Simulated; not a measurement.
Two isomers of CH3GeNS: A = `N#C[S][GeH3]`, B = `N#[C][GeH2][SH]`.

Isolated molecules relaxed with PBE0-D4/def2-TZVP; ΔE leaves out vibrations. CBS: MP2 limit from def2 TZ/QZ plus the TZ coupled-cluster correction, frozen cores. Functionals use def2-TZVPP. B3LYP here is the variant with VWN-RPA as its local correlation; programs differ in this. For Ge outer-core shells are correlated without core-valence functions, which leaves a few kJ/mol of doubt a bond. Scalar relativity is left out up to krypton. Each species was taken in one conformer, which may not be the lowest.

Question: Which isomer does CCSD(T)/CBS put lower? Give the gap. (An estimate is asked.)

Answer: Computed: B, by 13.2 kcal/mol.

Question: Give E(B) − E(A) in kcal/mol with HF/def2-TZVPP, LDA (SPW92), B3LYP, ωB97M-V, BLYP-D4, B3LYP-D4, B2PLYP. (Estimate.)

Answer: Computed: HF/def2-TZVPP -15.5, LDA (SPW92) -7.1, B3LYP -10.8, ωB97M-V -12.5, BLYP-D4 -9.1, B3LYP-D4 -10.4, B2PLYP -11.9. None reverses the order clearly.

Question: Does the order hold for the free energy at 298.15 K (harmonic terms from PBE0-D4)? (Estimate.)

Answer: The calculation gave: Yes: G(B) − G(A) = -13.2 kcal/mol, for one conformer each.

Largest T1 diagnostic: 0.013.

In def2-TZVPP, CCSD(T) changes the Hartree–Fock value by +1.8 kcal/mol (the triples alone add +0.7 kcal/mol) and MP2 changes it by +2.5 kcal/mol. From PBE to PBE0 (25 % exact exchange), in def2-TZVPP and without D4, E(B) − E(A) moves by −1.7 kcal/mol.

Wall times of runs on species here (7 atoms): BLYP-D4/def2-TZVPP single point (2 runs), 1.2 to 1.9 s each; B3LYP-D4/def2-TZVPP single point (2 runs), 2.8 to 4.4 s each; PBE0-D4/def2-TZVP relaxation (2 runs), 15 to 19 s each; PBE0-D4/def2-TZVP vibrational analysis (2 runs), 61 to 95 s each. They ran on 2 threads of AMD EPYC 7B13 or Intel Xeon 6975P-C. The hosts were shared with other jobs. The program was a development build.
